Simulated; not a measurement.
Input:

```yaml
crystal:
  periodic: [false, false, false]
  atoms:
    - { symbol: Li, position_ang: [1.098243, -2.334245, 1.639446] }
    - { symbol: O, position_ang: [0.591817, -1.025632, 0.913847] }
    - { symbol: Zn, position_ang: [-0.004586, 0.153865, -0.20073] }
    - { symbol: O, position_ang: [-0.361917, 1.563119, -1.231076] }
    - { symbol: H, position_ang: [-1.255556, 1.943553, -1.16229] }
basis:
  gaussian: { orbitals: def2-SVP }
hamiltonian:
  xc: pbe0
md:
  timestep: 0.25
  n_steps: 100
  ensemble: nve
  temperature: 700.0
  initial_velocities: maxwell_boltzmann
  seed: 85752
scf:
  lower_state_search: "off"
```

Run as:

```bash
$ dft run input.yaml --threads 1 --pin off --max-ram 2048MiB --backend cpu --events-out ev --progress --plain --runs-dir out
```

Hardware: 1 thread of Intel(R) Xeon(R) Platinum 8488C (Sapphire Rapids) (shared host).

**Question.** Roughly how long does this run take, and how much memory?

**Answer.** 2.4 min, with a peak of 0.15 GiB, for 101 ionic steps.
